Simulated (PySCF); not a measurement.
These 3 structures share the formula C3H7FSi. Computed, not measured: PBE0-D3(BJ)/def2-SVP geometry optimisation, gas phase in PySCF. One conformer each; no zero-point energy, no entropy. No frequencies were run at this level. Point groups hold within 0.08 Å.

Question: Order them by energy at this level, lowest first, and give relative energies in kcal/mol.
A. `[F:1][SiH:2]1[CH2:3][CH2:4][CH2:5]1` with F1–Si2–C3–C4 138°, Si2–C3–C4–C5 -24°, C3–C4–C5–Si2 24°, F1–Si2–C5–C4 -138°
B. `[F:1][C@H:2]1[CH2:3][CH2:4][SiH2:5]1` with F1–C2–C3–C4 152°, C2–C3–C4–Si5 -27°, C3–C4–Si5–C2 21°, F1–C2–Si5–C4 -140°
C. `[CH2:1]=[CH:2][CH2:3][SiH2:4][F:5]` with C1–C2–C3–Si4 -90°, C2–C3–Si4–F5 -174°

Answer: A (0.0), C (11.1), B (49.5).

As drawn, the lowest has an Si–F bond, which the highest lacks.

| SMILES | E (Eh) | E rel (kcal/mol) | dipole (D) | point group | A, B, C (MHz) |
| --- | --- | --- | --- | --- | --- |
| F[SiH]1CCC1 | -507.30453 | 0.0 | 1.71 | Cs | 7931, 3042, 2544 |
| C=CC[SiH2]F | -507.28686 | 11.1 | 1.52 | C1 | 12459, 1777, 1699 |
| F[C@H]1CC[SiH2]1 | -507.22560 | 49.5 | 1.78 | C1 | 6214, 3428, 2447 |

Time and hardware: 3 timed runs behind this (PBE0-D3(BJ)/def2-SVP geometry optimisation; inputs of 12 atoms) took 31 to 73 s of wall time each, on one thread of Arm Neoverse V1 (where recorded). Some hosts were shared with other jobs, which can slow a run.
